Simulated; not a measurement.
Input file:

```yaml
crystal:
  periodic: [false, false, false]
  atoms:
    - { symbol: Sn, position_ang: [0.0, 0.0, 0.0] }
    - { symbol: O, position_ang: [0.0, 0.0, 2.31] }
    - { symbol: H, position_ang: [-0.9095, -0.2814, 2.6471] }
    - { symbol: Cl, position_ang: [2.2726, 0.0, -0.8025] }
    - { symbol: Cl, position_ang: [-1.1351, 1.9666, -0.8025] }
    - { symbol: Cl, position_ang: [-1.1351, -1.9666, -0.8025] }
    - { symbol: "N", position_ang: [1.2526, -1.9022, 0.7568] }
    - { symbol: H, position_ang: [0.8135, -2.8668, 0.7399] }
    - { symbol: H, position_ang: [2.245, -1.7777, 1.1079] }
    - { symbol: H, position_ang: [0.7553, -1.1469, 1.918] }
basis:
  gaussian: { orbitals: def2-SVP }
hamiltonian:
  xc: hf
relax:
  f_tol: 0.15
  max_steps: 25
  restrain:
    - { distance: [0, 6], at: 2.1, k: 30.0 }
    - { distance: [9, 1], at: 1.01, k: 30.0 }
    - { distance: [0, 1], at: 3.16, k: 30.0 }
    - { distance: [9, 6], at: 2.26, k: 30.0 }
```

Command:

```bash
$ dft run input.yaml --threads 2 --pin off --max-ram 3072MiB --backend cpu --events-out ev --progress --plain --runs-dir out
```

Hardware: 2 threads of Arm Neoverse V1, with other jobs on the host.

Q: Roughly how long does this run take, and how much memory?

A: 80 s, with a peak of 0.35 GiB, for 24 ionic steps.
